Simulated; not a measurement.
The numbers below are computed, except where a source is named.
Species: At33+. Configuration: [Kr] 4d10 4f6 (the NIST ground configuration). Level of theory: non-relativistic Kohn-Sham, PBE, spin-polarised, spherical densities, point nucleus; open shells are filled with parallel spins first (spin-orbit coupling, left out, can overturn this in heavy ions); relativity is left out, which matters for an element this heavy (a radial shooting solver on a logarithmic mesh with Libxc functionals). Some entries of the table are withheld. Estimate them.

orbital,occ.,eigenvalue (Ry),<r> (bohr),r(max) (bohr)
1s down,1,-6345.387,0.01780,0.01182
1s up,1,-6345.386,0.01780,0.01182
2s up,1,-1150.682,0.07475,0.06409
2s down,1,-1150.640,0.07474,0.06409
2p up,3,-1112.819,0.06310,0.04965
2p down,3,-1112.795,0.06309,0.04965
3s up,1,-343.8418,0.1867,0.1739
3s down,1,-343.0773,0.1865,0.1738
3p up,3,-325.8116,0.1774,0.1633
3p down,3,-325.1232,0.1772,0.1631
3d up,5,-292.2109,0.1543,0.1278
3d down,5,-291.7261,0.1541,0.1277
4s up,1,-137.7789,0.3870,0.3742
4s down,1,-137.0330,0.3877,0.3745
4p up,3,-129.6597,0.3852,0.3705
4p down,3,-128.9071,0.3861,0.3708
4d up,5,-114.7881,0.3779,(1)
4d down,5,-113.9998,0.3790,(2)
4f up,6,-95.16913,0.3543,0.2987
4f down,0,-94.24044,0.3558,0.2997
5s up,0,-73.10907,0.6976,(3)
5s down,0,-72.79747,0.6994,(4)
5p up,0,-69.41721,0.7074,0.7136
5p down,0,-69.10924,0.7094,0.7156

Answer. 
(1) 4d up r(max) (bohr): 0.3563
(2) 4d down r(max) (bohr): 0.3568
(3) 5s up r(max) (bohr): 0.7040
(4) 5s down r(max) (bohr): 0.7058

The calculation behind this took 0.23 s on one thread (processor not recorded).
